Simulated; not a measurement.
Na₂, charge +1, doublet, at a GFN2-xTB geometry (such geometries of metal compounds can be far from the true shape) (a state made from the parent by changing its charge; the spin is typed, not shown lowest).

Here is a job for the program.
Input:
```yaml
crystal:
  periodic: [false, false, false]
  atoms:
    - {symbol: Na, position_ang: [-0.00000000, -0.00000000, -1.65064203]}
    - {symbol: Na, position_ang: [0.00000000, 0.00000000, 1.65064203]}
basis:
  gaussian:
    orbitals: aug-cc-pVDZ
hamiltonian:
  xc: revpbe
total_charge: 1
magnetization: {spin_polarized: true, initial_magnetization: 1}
```

Question: What does this run give for the total energy, <S^2>, number of basis functions?

Answer: 
```
Item                              Value
-------------------------  ------------
total energy               -324.3151 Eh
<S^2>                             0.750
number of basis functions            54
```
